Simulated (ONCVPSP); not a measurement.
# U (Z = 92): ONCV pseudisation with PBEsol, scalar-relativistic reference atom.

```json
{
  "Element": "U",
  "Generator": "ONCVPSP 4.0.1",
  "Type": "optimised norm-conserving Vanderbilt (ONCV)",
  "Functional": "PBEsol",
  "Relativity": "scalar-relativistic",
  "Frozen core": "[Xe] 4f14 5d10",
  "Valence charge": "14",
  "Reference configuration": "5f3 6s2 6p6 6d1 7s1.75 7p0.25",
  "Partial waves": "6s+7s: rc 2.25 bohr, ncon 4, nbas 8, qcut 6.4 1/bohr, 2 projectors; 6p+7p: rc 2.60 bohr, ncon 4, nbas 8, qcut 4.1 1/bohr, 2 projectors; 6d: rc 4.00 bohr, ncon 4, nbas 9, qcut 4.4 1/bohr, 2 projectors, debl 3.9 Ha; 5f: rc 1.70 bohr, ncon 4, nbas 9, qcut 11.5 1/bohr, 2 projectors, debl 3.8 Ha",
  "Local potential": "polynomial inside 1.50 bohr (lpopt 2, dvloc0 0 Ha)",
  "Core correction": "Teter function, fcfact 4.75, rcfact 1.7"
}
```

Poles of the logarithmic derivatives, all-electron (AE) and pseudo (PS). s: poles at -1.5, 3.9 (AE) and -1.5, 3.8, 4.9 (PS) Ha. p: poles at -0.6, 3.4 (AE) and -0.6, 3.0 (PS) Ha. d: poles at 0.0, 1.5, 3.7 (AE) and 0.1, 2.7, 3.7 (PS) Ha. f: poles at 0.7 (AE) and 0.7 (PS) Ha. Test radii: s 2.29, p 2.64, d 4.07, f 1.73 bohr.

- Cutoffs needed: 44 Ha and 50 Ha (the cutoffs (Ha) at which the residual kinetic energy of the hardest occupied pseudo-wave falls to 1 and 0.1 mHa per electron)
- Ghost test: no bound ghost flagged; GHOST(+) flagged for s at 129.5 eV
- Largest excitation error: -71 meV (all-electron minus pseudo) for 5f3 6s2 6p6 6d1 7s0 7p0, out of 4 test configurations
- rms error of d²Exc/dni dnj: 4.46 mHa without and 1.93 mHa with the model core

Run time: the ONCVPSP run behind this needed 12 s (wall time) on one thread (processor not recorded).
